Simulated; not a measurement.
Reactions of CH₄ClFSn, SMILES `F[CH2][SnH2][Cl]`.

Gas-phase electronic energies from the program, PBE0-D4/def2-TZVP geometries. CCSD(T)/CBS is the MP2 limit (def2-TZVPP, def2-QZVPP) plus CCSD(T) − MP2 in def2-TZVPP, frozen cores. This one scheme is used for every species. DFT in def2-TZVPP. B3LYP here is the variant with VWN-RPA as its local correlation; programs differ in this. Elements past krypton have def2 core potentials. For Br, Ga, Mg, Sn outer-core shells are correlated without core-valence functions, which leaves a few kJ/mol of doubt a bond. Scalar relativity is left out up to krypton. Each species was taken in one conformer, which may not be the lowest.

```csv
reaction,CCSD(T)/CBS(def2) (kcal/mol)
`F[CH2][SnH2][Cl]` + H–F → `F[CH2][SnH2][F]` + HCl,9.2
`F[CH2][SnH2][Cl]` + `C=C(O)S` → `C=C(O)SCF` + `[Cl][SnH3]`,-0.6
`F[CH2][SnH2][Cl]` + `S[SiH2]Cl` → `[Cl][SnH2][Cl]` + `FC[SiH2]S`,-2.0
`F[CH2][SnH2][Cl]` + `[F][Ga]([Cl])[Br]` → `F[CH2][SnH2][Br]` + `[F][Ga]([Cl])[Cl]`,-0.8
`F[CH2][SnH2][Cl]` + `[F][Mg][F]` → `F[CH2][SnH2][F]` + `[F][Mg][Cl]`,3.6
`F[CH2][SnH2][Cl]` + H₂O → `O[CH2][SnH2][Cl]` + H–F,-1.2
`F[CH2][SnH2][Cl]` + BH₃ → `[BH2][SnH2][CH2]F` + HCl,?
`F[CH2][SnH2][Cl]` → `[CH]F` + `[Cl][SnH3]`,?
`F[CH2][SnH2][Cl]` + `[OH][Al]([SH])[O][SiH3]` → `[SiH3][O][SnH2][Cl]` + `[OH][Al]([SH])[CH2]F`,25.7
`F[CH2][SnH2][Cl]` + H₂ → `F[CH2][SnH3]` + HCl,?
```

Problem. Fill in the missing values. (Estimate.)

Solution. Computed: `F[CH2][SnH2][Cl]` + BH₃ → `[BH2][SnH2][CH2]F` + HCl: +23.7 kcal/mol; `F[CH2][SnH2][Cl]` → `[CH]F` + `[Cl][SnH3]`: +87.9 kcal/mol; `F[CH2][SnH2][Cl]` + H₂ → `F[CH2][SnH3]` + HCl: +18.5 kcal/mol.

Largest T1 diagnostic: 0.018, for `[CH]F`.

Wall times of runs on species here (2 to 11 atoms): PBE0-D4/def2-TZVPP single point (25 runs), 0.05 to 3.7 s each on 2 to 4 threads; CCSD(T)/def2-TZVPP single point (25 runs), 0.1 s to 3.5 min each on 2 to 4 threads, plus one NVIDIA H100 GPU for one of the runs. They ran on various AMD EPYC, Arm Neoverse and Intel Xeon processors (where recorded). Some hosts and some GPUs were shared, and the program was a development build.
